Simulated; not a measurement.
Reactions of `CCCBO`.

Calculated with an electronic-structure code (gas phase, PBE0-D4/def2-TZVP geometries, no zero-point term in ΔE). CBS: MP2 limit from def2 TZ/QZ plus the TZ coupled-cluster correction, frozen cores. This one scheme is used for every species. DFT in def2-TZVPP. def2 core potentials past Kr. For Br, Te outer-core shells are correlated without core-valence functions, which leaves a few kJ/mol of doubt a bond. Scalar relativity is left out up to krypton. One conformer a species, not always the lowest.

```
                                         reaction  CCSD(T)/CBS(def2) (eV)
`CCCBO` + `FC(Cl)[TeH]` → `OBC(F)Cl` + `CCC[TeH]`                   -0.27
        `CCCBO` + `CCC(C)O` → `CCCCC(O)CC` + `BO`                       ?
                     `CCCBO` → `[BH3-][O+]=C(C)C`                    2.15
                 `CCCBO` + HBr → `OBCBr` + ethane                    0.08
              `CCCBO` + `NCBO` → `COBCN` + `CCBO`                    0.76
```

Question: Fill in the missing values. (An estimate is asked.)

Answer: Computed: `CCCBO` + `CCC(C)O` → `CCCCC(O)CC` + `BO`: +0.47 eV.

Largest T1 diagnostic: 0.015, for `[BH3-][O+]=C(C)C`.

Wall-clock times of runs on species here: CCSD(T)/def2-TZVPP single point (14 runs), 0.89 s to 5.6 min each. They ran on 2 to 4 threads of various AMD EPYC, Arm Neoverse and Intel Xeon processors (where recorded), plus one NVIDIA H100 GPU for 2 of the runs. Some shared hosts and GPUs; development build.
